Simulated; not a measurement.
The gradient vanishes at this geometry of C2H7NSi (point group C1).

```xyz
11

C      0.8766     0.6000     0.1235
Si    -0.7223    -0.2834     0.4911
N     -1.9613    -0.0911    -0.6817
C      2.0343    -0.0445    -0.0055
H      0.8779     1.6833     0.0035
H     -0.3556    -1.7203     0.6334
H     -1.3093     0.2280     1.7594
H     -1.8157    -0.3044    -1.6542
H     -2.6898     0.5898    -0.5534
H      2.0955    -1.1249     0.1007
H      2.9695     0.4675    -0.2170
```
Charge 0, spin multiplicity 1.

**Question.** Minimum or saddle, according to PBE0/def2-TZVP, restricted as run?

**Answer.** Minimum. Harmonic wavenumbers (cm⁻¹): 95, 121, 211, 281, 322, 500, 563, 689, 760, 858, 884, 917 (the lowest ones).
